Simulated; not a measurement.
Consider the substitution at a C–Si bond: `C[SiH]1[CH2][GeH2]1` + `NCF` → `CNCF` + `[CH2]1[SiH2][GeH2]1`.

Computed with an electronic-structure code on PBE0-D4/def2-TZVP structures; ΔE is electronic, products minus reactants. CCSD(T)/CBS adds triple-zeta CCSD(T) − MP2 to the extrapolated MP2 energy (def2 sets, frozen cores). DFT in def2-TZVPP. B3LYP here is the variant with VWN-RPA as its local correlation; programs differ in this. For Ge outer-core shells are correlated without core-valence functions, which leaves a few kJ/mol of doubt a bond. Scalar relativity is left out up to krypton. One conformer a species, not always the lowest.

```json
{"level": "PBE-D4", "ΔE (kcal/mol)": "17.4", "difference from CCSD(T)/CBS": "-0.4"}
{"level": "r2SCAN-D4", "ΔE (kcal/mol)": "18.0", "difference from CCSD(T)/CBS": "0.2"}
{"level": "PBE0-D4", "ΔE (kcal/mol)": "17.6", "difference from CCSD(T)/CBS": "-0.2"}
{"level": "B3LYP-D4", "ΔE (kcal/mol)": "17.0", "difference from CCSD(T)/CBS": "-0.8"}
{"level": "ωB97X-V", "ΔE (kcal/mol)": "16.5", "difference from CCSD(T)/CBS": "-1.3"}
{"level": "ωB97M-V", "ΔE (kcal/mol)": "17.7", "difference from CCSD(T)/CBS": "-0.1"}
{"level": "B2PLYP", "ΔE (kcal/mol)": "17.1", "difference from CCSD(T)/CBS": "-0.7"}
{"level": "PBE", "ΔE (kcal/mol)": "17.1", "difference from CCSD(T)/CBS": "-0.7"}
{"level": "r2SCAN", "ΔE (kcal/mol)": "17.8", "difference from CCSD(T)/CBS": "0.0"}
{"level": "PBE0", "ΔE (kcal/mol)": "17.3", "difference from CCSD(T)/CBS": "-0.5"}
{"level": "B3LYP", "ΔE (kcal/mol)": "16.5", "difference from CCSD(T)/CBS": "-1.3"}
{"level": "HF/def2-TZVPP", "ΔE (kcal/mol)": "15.5", "difference from CCSD(T)/CBS": "-2.3"}
{"level": "MP2/def2-TZVPP", "ΔE (kcal/mol)": "18.4", "difference from CCSD(T)/CBS": "0.6"}
{"level": "SCS-MP2/def2-TZVPP", "ΔE (kcal/mol)": "17.2", "difference from CCSD(T)/CBS": "-0.6"}
{"level": "CCSD/def2-TZVPP", "ΔE (kcal/mol)": "17.0", "difference from CCSD(T)/CBS": "-0.8"}
{"level": "CCSD(T)/def2-TZVPP", "ΔE (kcal/mol)": "17.1", "difference from CCSD(T)/CBS": "-0.7"}
{"level": "HF/def2-QZVPP", "ΔE (kcal/mol)": "15.5", "difference from CCSD(T)/CBS": "-2.3"}
{"level": "MP2/def2-QZVPP", "ΔE (kcal/mol)": "18.8", "difference from CCSD(T)/CBS": "1.0"}
{"level": "SCS-MP2/def2-QZVPP", "ΔE (kcal/mol)": "17.5", "difference from CCSD(T)/CBS": "-0.3"}
{"level": "HF/CBS(def2)", "ΔE (kcal/mol)": "15.4", "difference from CCSD(T)/CBS": "-2.4"}
{"level": "MP2/CBS(def2)", "ΔE (kcal/mol)": "19.0", "difference from CCSD(T)/CBS": "1.2"}
{"level": "CCSD/CBS(def2)", "ΔE (kcal/mol)": "17.6", "difference from CCSD(T)/CBS": "-0.2"}
{"level": "CCSD(T)/CBS", "ΔE (kcal/mol)": "17.8", "difference from CCSD(T)/CBS": "0"}
```

Largest T1 diagnostic among the species: 0.012.

In def2-TZVPP, CCSD(T) changes the Hartree–Fock value by +1.7 kcal/mol (the triples alone add +0.2 kcal/mol) and MP2 changes it by +2.9 kcal/mol.

CCSD(T)/CBS has its own doubt, a few kJ/mol and more with outer-core shells, so smaller differences from it don't rank the levels.

Wall times of runs on species here (7 to 12 atoms): PBE-D4/def2-TZVPP single point (4 runs), 1.1 to 3.2 s each; B3LYP-D4/def2-TZVPP single point (4 runs), 1.4 to 5.5 s each; B97M-V/def2-TZVPP single point (3 runs), 4 to 11 s each; wB97M-V/def2-TZVPP single point (4 runs), 4.3 to 14 s each; PBE0-D4/def2-TZVP relaxation (4 runs), 8 to 30 s each; PBE0-D4/def2-TZVP vibrational analysis (3 runs), 32 s to 2 min each. They ran on 2 to 4 threads of various AMD EPYC and Arm Neoverse processors (where recorded). Some hosts were shared, and the program was a development build.
